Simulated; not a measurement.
Consider the cleavage of the Si–Si bond: `C[SiH](C)[SiH2]Cl` + `F[Si](S)(Cl)Cl` → `F[Si](Cl)(Cl)S[SiH2]Cl` + `C[SiH2]C`.

Gas-phase electronic energies from the program, PBE0-D4/def2-TZVP geometries. CCSD(T)/CBS adds triple-zeta CCSD(T) − MP2 to the extrapolated MP2 energy (def2 sets, frozen cores). This one scheme is used for every species. DFT in def2-TZVPP. B3LYP here is the variant with VWN-RPA as its local correlation; programs differ in this. One conformer a species, not always the lowest.

`C[SiH](C)[SiH2]Cl`:

Cartesian coordinates in Å:
```
C -0.798 -0.932 -1.399
Si -0.376 -0.379 0.341
C -1.117 1.298 0.729
Si 1.953 -0.248 0.553
Cl 2.618 1.150 -0.830
H -1.881 -0.966 -1.540
H -0.397 -1.926 -1.607
H -0.381 -0.238 -2.132
H -0.863 -1.389 1.328
H -0.709 2.060 0.060
H -0.901 1.599 1.757
H -2.202 1.278 0.602
H 2.404 0.219 1.891
H 2.652 -1.525 0.247
```

`F[Si](S)(Cl)Cl`:

Z-matrix (Å, degrees):
```
Si
S 1 2.099
Cl 1 2.021 2 107.3
F 1 1.581 2 111.6 3 -118.5
Cl 1 2.027 2 112.9 3 122.3
H 2 1.346 1 92.8 3 -175.8
```

`F[Si](Cl)(Cl)S[SiH2]Cl`:

```xyz
9

F     0.828    2.092    0.539
Si   -0.310    1.505   -0.390
Cl   -1.633    2.984   -0.767
Cl    0.598    0.913   -2.101
S    -1.342   -0.048    0.579
Si    0.219   -1.515    0.631
Cl    0.127   -2.766   -0.981
H     1.539   -0.853    0.640
H    -0.028   -2.312    1.849
```

`C[SiH2]C`:

```xyz
11

C    -1.412    0.712   -0.038
Si    0.060   -0.251   -0.679
C     1.357   -0.485    0.651
H    -2.164    0.844   -0.819
H    -1.108    1.703    0.308
H    -1.883    0.191    0.799
H     0.660    0.470   -1.838
H    -0.393   -1.584   -1.170
H     1.722    0.480    1.013
H     2.213   -1.047    0.270
H     0.947   -1.032    1.504
```

```json
{"level": "PBE-D4", "ΔE (kcal/mol)": "-13.3", "difference from CCSD(T)/CBS": "2.5"}
{"level": "r2SCAN-D4", "ΔE (kcal/mol)": "-15.2", "difference from CCSD(T)/CBS": "0.6"}
{"level": "PBE0-D4", "ΔE (kcal/mol)": "-14.1", "difference from CCSD(T)/CBS": "1.7"}
{"level": "B3LYP-D4", "ΔE (kcal/mol)": "-15.2", "difference from CCSD(T)/CBS": "0.6"}
{"level": "ωB97X-V", "ΔE (kcal/mol)": "-14.9", "difference from CCSD(T)/CBS": "0.9"}
{"level": "ωB97M-V", "ΔE (kcal/mol)": "-16.4", "difference from CCSD(T)/CBS": "-0.6"}
{"level": "B2PLYP", "ΔE (kcal/mol)": "-15.4", "difference from CCSD(T)/CBS": "0.4"}
{"level": "PBE", "ΔE (kcal/mol)": "-12.5", "difference from CCSD(T)/CBS": "3.3"}
{"level": "r2SCAN", "ΔE (kcal/mol)": "-15.1", "difference from CCSD(T)/CBS": "0.7"}
{"level": "PBE0", "ΔE (kcal/mol)": "-13.4", "difference from CCSD(T)/CBS": "2.4"}
{"level": "B3LYP", "ΔE (kcal/mol)": "-13.9", "difference from CCSD(T)/CBS": "1.9"}
{"level": "HF/def2-TZVPP", "ΔE (kcal/mol)": "-15.9", "difference from CCSD(T)/CBS": "-0.1"}
{"level": "MP2/def2-TZVPP", "ΔE (kcal/mol)": "-17.6", "difference from CCSD(T)/CBS": "-1.8"}
{"level": "SCS-MP2/def2-TZVPP", "ΔE (kcal/mol)": "-16.9", "difference from CCSD(T)/CBS": "-1.1"}
{"level": "CCSD/def2-TZVPP", "ΔE (kcal/mol)": "-14.8", "difference from CCSD(T)/CBS": "1.0"}
{"level": "CCSD(T)/def2-TZVPP", "ΔE (kcal/mol)": "-15.0", "difference from CCSD(T)/CBS": "0.8"}
{"level": "HF/def2-QZVPP", "ΔE (kcal/mol)": "-16.0", "difference from CCSD(T)/CBS": "-0.2"}
{"level": "MP2/def2-QZVPP", "ΔE (kcal/mol)": "-18.0", "difference from CCSD(T)/CBS": "-2.2"}
{"level": "SCS-MP2/def2-QZVPP", "ΔE (kcal/mol)": "-17.3", "difference from CCSD(T)/CBS": "-1.5"}
{"level": "HF/CBS(def2)", "ΔE (kcal/mol)": "-16.0", "difference from CCSD(T)/CBS": "-0.2"}
{"level": "MP2/CBS(def2)", "ΔE (kcal/mol)": "-18.3", "difference from CCSD(T)/CBS": "-2.5"}
{"level": "CCSD/CBS(def2)", "ΔE (kcal/mol)": "-15.5", "difference from CCSD(T)/CBS": "0.3"}
{"level": "CCSD(T)/CBS", "ΔE (kcal/mol)": "-15.8", "difference from CCSD(T)/CBS": "0"}
```

Largest T1 diagnostic among the species: 0.011.

From PBE to PBE0 (25 % exact exchange), in def2-TZVPP and without D4, ΔE moves by −0.9 kcal/mol. The D4 term adds −1.3 kcal/mol with B3LYP and −0.6 kcal/mol with PBE0; it sums over pairs of atoms, weighted by their polarisabilities, and B3LYP, whose exchange is more repulsive, gets the larger term.

CCSD(T)/CBS has its own doubt, a few kJ/mol and more with outer-core shells, so smaller differences from it don't rank the levels.

Wall times of runs on species here (6 to 14 atoms): PBE0-D4/def2-TZVPP single point (4 runs), 2.4 to 9 s each on 2 threads, plus one NVIDIA H100 GPU for 2 of the runs; r2SCAN-D4/def2-TZVPP single point (4 runs), 3.6 to 8 s each on 2 threads, plus one NVIDIA H100 GPU for 2 of the runs; MP2/def2-QZVPP single point (3 runs), 3.2 to 17 s each on 2 threads, plus one NVIDIA H100 GPU for 2 of the runs; wB97M-V/def2-TZVPP single point (4 runs), 6.5 to 24 s each on 2 threads, plus one NVIDIA H100 GPU for 2 of the runs; CCSD(T)/def2-QZVPP single point, 27 s on one NVIDIA H100 GPU, with 2 threads; PBE0-D4/def2-TZVP vibrational analysis, 87 s on 2 threads. The processor was AMD EPYC 7R13 (where recorded). Some hosts and some GPUs were shared, so the times are rough. The program was a development build.
